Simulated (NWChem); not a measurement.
System: C$_{2}$H$_{10}$Al$_{2}$; SMILES of its parts [CH3][AlH2].[CH3][AlH2]

Input file for NWChem:

```
start job
memory heap 200 mb stack 900 mb global 1100 mb
geometry units angstroms noautosym nocenter noautoz
  Al    -0.001371    -1.286109     0.018302
  Al     0.001371     1.286109     0.018302
  C      1.679454    -0.001663    -0.278167
  H      2.203690    -0.854703     0.194601
  H      2.205738     0.849908     0.194967
  H      1.948175    -0.001803    -1.345076
  H     -0.001796    -1.809206     1.518446
  H     -0.002205    -2.236948    -1.251158
  C     -1.679454     0.001663    -0.278167
  H     -2.203690     0.854703     0.194601
  H     -2.205738    -0.849908     0.194967
  H     -1.948175     0.001803    -1.345076
  H      0.001796     1.809206     1.518446
  H      0.002205     2.236948    -1.251158
end
basis spherical
  Al library aug-cc-pvdz
  C library aug-cc-pvdz
  H library aug-cc-pvdz
end
dft
  xc pbe0
  iterations 150
  semidirect filesize 400000000
end
property
  response 1 0.0
end
task dft property
```

Coordinates come from a PBE0/def2-SVP optimisation.

Static field.

### Question
Give the results of this calculation. (PBE0/aug-cc-pVDZ.) Quantities: isotropic polarisability (bohr³); anisotropy (bohr³).

### Answer
```json
{
  "isotropic polarisability (bohr³)": "85.2",
  "anisotropy (bohr³)": "10.7"
}
```
